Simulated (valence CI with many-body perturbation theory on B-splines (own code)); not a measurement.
## Bk LVI: key properties

Level of theory: valence CI with perturbative core correlation (CI+MBPT): six valence electrons over a frozen Dirac-Fock core [Kr], a basis of 7 s, 7 p, 8 d, 6 f, 4 g, 1 h functions for each j, with the one-electron correlation potential Σ1, the two-electron term Σ2, the three-electron term Σ3, Breit, model QED; selected CI, second order for the rest, scaled by the run's own slope (own B-spline code, finite nucleus).

The last digits are not significant, and no measured levels were compared; by estimate large intervals hold to a few tenths of a per cent, small ones and those within an open d or f shell to about a per cent. Among the levels kept, up to 670 cm⁻¹ of a level comes from second order outside the variational space, and about a tenth of that is noise between levels of different J, which matters for small intervals. The list stops below the first excitations out of the core. Only levels of the ground parity were solved; by the run's estimate the other parity begins above the list, which can be wrong where configurations are misplaced.

Levels are named by their leading jj configuration (3d3/2^4 stands for four electrons in 3d with j = 3/2), which in mixed levels can hold well under half, so a name can repeat and another be missing.

Rates and lifetimes use the calculated energies. Strong lines usually hold to 10 to 20 %, long lifetimes can be off by a factor of two.

Q: What is the ground level?

A: (4d3/2^4 4d5/2^2) J=4, composition 42 % 4d⁶ ³F + 25 % 4d⁶ ⁵D + 16 % 4d⁶ ¹G, g = 1.216.

Q: How well does LS coupling describe the low levels?

A: Among the lowest 20 levels the leading LS term, summed over configurations, holds 51 % on average. For single configurations the figures are 51 % in LS and 99 % in jj coupling. Terms mix most in the J = 2 level at 716060 cm⁻¹, where the leading one holds 28 %.

Q: What is the ionisation energy?

A: 3394.7 eV; NIST lists 3393 ± 5 eV (theoretical).

Q: Name the longest-lived excited levels whose lifetime is computed, and their main decay.

A: (4d3/2^4 4d5/2^2) J=2 at 35121 cm⁻¹ lives 99.9 s, mostly by E2 to (4d3/2^4 4d5/2^2) J=4; (4d3/2^4 4d5/2^2) J=0 at 125320 cm⁻¹ lives 232 ms, mostly by E2 to (4d3/2^4 4d5/2^2) J=2; (4d3/2^3 4d5/2^3) J=6 at 611170 cm⁻¹ lives 1.96 ms, mostly by E2 to (4d3/2^4 4d5/2^2) J=4.

Run time: the calculation behind this took 19 min of wall time on one thread of Intel Xeon at 2.3 GHz. The host was shared with other jobs.
